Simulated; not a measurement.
All-electron atom: the potassium ion K4+ in [Ne] 3s2 3p3.

Method: Dirac Kohn-Sham, exchange-only B88, spin-unpolarised, spherical densities, finite nucleus; open shells fill j = l - 1/2 first; Fermi nuclear charge, rms radius 3.4349 fm; computed with a radial shooting solver on a logarithmic mesh with Libxc functionals.

Energy parts (Ry):
total: -1192.61828
kinetic: 1202.30200
electron-nucleus: -2775.33118
Hartree: 442.66781
exchange: -62.25691

Orbitals (lengths in bohr, moments of r in powers of bohr):
1s1/2: occ. 2; eigenvalue (Ry) -263.7335; <r^4> 0.0002011; small-component weight 4.60e-03
2s1/2: occ. 2; eigenvalue (Ry) -30.52627; <r^4> 0.05596; small-component weight 7.59e-04
2p1/2: occ. 2; eigenvalue (Ry) -25.32076; <r^4> 0.04701; small-component weight 7.38e-04
2p3/2: occ. 4; eigenvalue (Ry) -25.10633; <r^4> 0.04815; small-component weight 7.32e-04
3s1/2: occ. 2; eigenvalue (Ry) -6.48549; <r^4> 3.822; small-component weight 1.63e-04
3p1/2: occ. 2; eigenvalue (Ry) -5.17976; <r^4> 5.174; small-component weight 1.43e-04
3p3/2: occ. 1; eigenvalue (Ry) -5.15314; <r^4> 5.260; small-component weight 1.42e-04
3d3/2: occ. 0; eigenvalue (Ry) -3.23284; <r^4> 10.09; small-component weight 9.51e-05
3d5/2: occ. 0; eigenvalue (Ry) -3.23056; <r^4> 10.12; small-component weight 9.50e-05
4s1/2: occ. 0; eigenvalue (Ry) -2.36554; <r^4> 99.43; small-component weight 4.98e-05

The highest occupied level is 3p3/2 at -70.112 eV. For comparison, the ionisation energy in NIST's Atomic Spectra Database is 82.7 eV (semi-empirical). In exact Kohn-Sham theory the highest level is minus the ionisation energy, but local and semilocal functionals leave it too shallow, through self-interaction and a potential that decays too fast; potentials with the right tail come closer. The electron density at the nucleus is 5204 e/bohr^3. Summed over all electrons, <r^2> = 9.784 bohr^2, which gives a Langevin (diamagnetic) susceptibility term of -7.75 x 10^-6 cm^3/mol. The density falls to 0.001 e/bohr^3 at r = 2.73 bohr.

Beside tabulated values, note that spin-unpolarised runs miss the spin-polarisation part of the exchange energy of open shells.

The calculation behind this took 0.11 s of wall time on one thread (processor not recorded).
